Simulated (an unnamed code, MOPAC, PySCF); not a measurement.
Isomers of C5H8. All species are isolated molecules in the gas phase. One relaxed conformer stands for each flexible species; it need not be the lowest. Strings in code marks are SMILES.

Quantity: electronic energy of isomers of C5H8 relative to `C=C/C=C/C` (C–C–C–C torsion 180°), in kJ/mol. The restricted reference of `C=C/C=C/C` is unstable towards unrestricted orbitals. Semi-empirical values (MOPAC) are differences of heats of formation.

Level 1: frozen-core CCSD(T)/cc-pVTZ // B3LYP-D3(BJ)/def2-TZVP (unnamed code)
Level 2: PBE-D3(BJ)/def2-TZVP // B3LYP-D3(BJ)/def2-TZVP (PySCF)
Level 3: HF/cc-pVTZ // B3LYP-D3(BJ)/def2-TZVP (unnamed code)
Level 4: PM7 // B3LYP-D3(BJ)/def2-TZVP (MOPAC)

```json
[
 {"species": "`CC1=CCC1`", "level 2": "34.51", "level 3": "54.7", "level 4": "39.62"},
 {"species": "`CCC1C=C1` (C–C–C–C torsion 147°)", "level 2": "151.8", "level 3": "173.3", "level 4": "164.5"},
 {"species": "`C#CC(C)C`", "level 2": "80.9", "level 3": "67.3", "level 4": "81.4"}
]
```

Problem. What does level 1 give for each, and how far do the other levels lie from it on average?

Solution. 
- `CC1=CCC1`: 38.85
- `CCC1C=C1` (C–C–C–C torsion 147°): 155.5
- `C#CC(C)C`: 62.4
Mean absolute difference from level 1, which has limits of its own, over these rows (drawn at random from the members that have all these levels): level 2 8.87 kJ/mol, level 3 12.85 kJ/mol, level 4 9.59 kJ/mol.
